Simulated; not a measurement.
Basis sets compared for cis-[FeBr2(acac)2]- (C10H14Br2FeO4⁻). The state is a sextet with charge -1. Geometry PBE-D4/def2-SVP. The program on 2 threads of AMD EPYC 7R13 on a shared host and a share (18 GiB) of an NVIDIA H100 80GB HBM3; times are rough, and most runs start from earlier orbitals.

```tsv
atom	x (Å)	y (Å)	z (Å)
Br1	0.639	-3.457	-2.055
Br2	-0.941	-3.715	1.388
C3	-0.092	0.662	-1.672
C4	0.682	1.899	-2.110
C5	-1.511	0.679	-1.746
C6	-2.322	-0.434	-1.424
C7	-3.828	-0.332	-1.615
C8	2.267	-0.879	1.300
C9	3.775	-0.937	1.489
C10	1.549	0.220	1.827
C11	0.134	0.333	1.766
C12	-0.538	1.526	2.435
Fe13	-0.087	-2.054	-0.189
O14	0.611	-0.305	-1.262
O15	-1.912	-1.553	-0.983
O16	1.768	-1.862	0.668
O17	-0.645	-0.482	1.195
H18	0.036	2.705	-2.510
H19	1.254	2.284	-1.240
H20	1.428	1.608	-2.877
H21	-2.002	1.584	-2.130
H22	-4.149	0.637	-2.042
H23	-4.322	-0.485	-0.633
H24	-4.169	-1.158	-2.273
H25	4.174	-0.089	2.079
H26	4.044	-1.892	1.985
H27	4.258	-0.951	0.490
H28	2.112	0.997	2.364
H29	0.175	2.207	2.939
H30	-1.281	1.158	3.173
H31	-1.106	2.088	1.665
```

Single mean-field runs in def2-TZVP are fitted with def2-universal-jkfit. Another isomer (sextet) lies 0.08 eV lower at PBE0-D4/def2-TZVP; other spin states weren't run for this one.

```tsv
level	functions	energy (Eh)	HOMO (eV)	LUMO (eV)	wall time
PBE-D4/def2-SVP	361	-7099.6186	-1.22	-0.19	4.5 s
PBE0-D4/def2-SVP	361	-7099.8356	-2.68	0.85	4.9 s
```

Problem. Estimate the rows for PBE-D4/def2-TZVP (with forces), PBE0-D4/def2-TZVP.

Solution. 
| level | functions | energy (Eh) | HOMO (eV) | LUMO (eV) | wall time |
| --- | --- | --- | --- | --- | --- |
| PBE-D4/def2-TZVP (with forces) | 659 | -7101.1853 | -1.51 | -0.51 | 7 s |
| PBE0-D4/def2-TZVP | 659 | -7101.3897 | -2.97 | 0.65 | 6 s |
